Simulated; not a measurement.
Reactions of C₃H₇NO, SMILES `C=C(N)OC`.

Gas-phase electronic energies from the program, PBE0-D4/def2-TZVP geometries. CBS: MP2 limit from def2 TZ/QZ plus the TZ coupled-cluster correction, frozen cores. This one scheme is used for every species, atoms too. Open shells (•) are unrestricted, without spin–orbit coupling. Spin–orbit coupling would lower the free atoms: a little for C, O. Each species was taken in one conformer, which may not be the lowest.

**Question.** Order these by ΔE at CCSD(T)/CBS, lowest first. (Estimate.)
A. `C=C(N)OC` → 3 C• + 7 H• + N• + O•
B. `C=C(N)OC` + `F[Si](F)(F)S` → `CS[Si](F)(F)F` + `C=C(N)O`
C. `C=C(N)OC` → `[CH2]` (triplet) + `C=C(N)O`
D. `C=C(N)OC` + NH₃ → `C=C(N)N` + CH₃OH

**Answer.** B (-7.4 kcal/mol), D (+0.9 kcal/mol), C (+94.1 kcal/mol), A (+1128.0 kcal/mol).

Largest T1 diagnostic: 0.012, for `C=C(N)O`.

Wall-clock times of runs on species here: PBE0-D4/def2-TZVP vibrational analysis (8 runs), 1.9 s to 3.6 min each. They ran on 2 to 4 threads of various AMD EPYC, Arm Neoverse and Intel Xeon processors (where recorded). Some shared hosts; development build.
